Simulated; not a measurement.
Isoelectronic series with 13 electrons, all held in the configuration [Ne] 3s2 3p1, which need not be the ground one along the series. All-electron calculation, Dirac Kohn-Sham, PBE, spin-unpolarised, spherical densities, point nucleus; open shells fill j = l - 1/2 first. Program: a radial shooting solver on a logarithmic mesh with Libxc functionals. Total energies (hartree) and mean radii <r> (bohr) (* marks an orbital that is empty in some or all of the ions):

ion    E (hartree)   3d5/2*   3d3/2*  3p3/2*    3p1/2   3s1/2    2p3/2    2p1/2
Gd51+   -8586.7750   0.1901   0.1871  0.2176   0.2079  0.2206  0.08276  0.07622
Hf59+  -11142.9743   0.1656   0.1621  0.1894   0.1784  0.1901  0.07257  0.06515
Hg67+  -14120.5226   0.1465   0.1427  0.1674   0.1550  0.1657  0.06449  0.05614
Ra75+  -17576.3191   0.1313   0.1271  0.1496   0.1357  0.1456  0.05792  0.04857
Cm83+  -21591.9642   0.1189   0.1143  0.1349   0.1193  0.1285  0.05246  0.04201
Rf91+  -26291.0922   0.1086   0.1035  0.1226   0.1050  0.1136  0.04785  0.03618
Cn99+  -31877.2031  0.09979  0.09434  0.1121  0.09219  0.1002  0.04390  0.03081

Time and hardware: 7 timed runs behind this took 0.05 s of wall time each, on one thread (processor not recorded).
